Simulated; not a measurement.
Spin states of [disilicic acid]+, started from a rough parent molecule geometry. Each multiplicity (2, 4) was relaxed separately from this start (or a copy with other small noise):

```xyz
15

O      2.7878     0.4107     0.6428
Si     1.4528    -0.4107     0.3416
O      1.6499    -1.3429    -1.0071
O      1.1210    -1.3716     1.5830
O      0.2843     0.6708     0.0341
Si    -1.2786     0.4624    -0.2830
O     -1.7457     1.8045    -1.1466
O     -1.4900    -0.8641    -1.1036
O     -2.2254     0.4689     1.0729
H      3.1592     0.9800    -0.0609
H      0.8773    -1.7691    -1.3164
H      1.1672    -0.9955     2.4719
H     -1.1692     2.1107    -1.8481
H     -2.3156    -1.3303    -0.9988
H     -2.2750     1.1761     1.6182
```

Charge 1. Energies are electronic, without zero-point terms. Only these multiplicities were tried. The multiplicity alone is fixed; the spatial state is the one that the search reached.

**Question.** Which multiplicity is lowest with PBE0/def2-SVP (unrestricted), and by how much?

**Answer.** Doublet < quartet. The doublet lies lowest; the quartet follows 114.9 kcal/mol above it.

```tsv
state	ΔE (kcal/mol)	<S²>	point group	bonding	Hessian
doublet	0.0	0.76	C1	same bonds	minimum
quartet	114.9	3.76	C1	same bonds	minimum
```

- doublet: Distances (Å): O1–Si2 1.597, O1–H10 0.964, Si2–O3 1.730, Si2–O4 1.601, Si2–O5 1.661, O3–H11 1.022, O4–H12 0.965, O5–Si6 1.716 (the first ones only); angles (°): Si2–O1–H10 126.7, O1–Si2–O3 113.2, O1–Si2–O4 114.7, O1–Si2–O5 117.0, O3–Si2–O4 110.4, O3–Si2–O5 84.0, O4–Si2–O5 113.6, Si2–O3–H11 111.5 (the first ones only).
- quartet: Distances (Å): O1–Si2 1.615, O1–H10 0.964, Si2–O3 1.617, Si2–O4 1.657, Si2–O5 1.724, O3–H11 0.963, O4–H12 0.966, O5–Si6 1.797 (the first ones only); angles (°): Si2–O1–H10 120.8, O1–Si2–O3 111.9, O1–Si2–O4 110.9, O1–Si2–O5 110.0, O3–Si2–O4 116.9, O3–Si2–O5 105.5, O4–Si2–O5 100.8, Si2–O3–H11 125.5 (the first ones only).
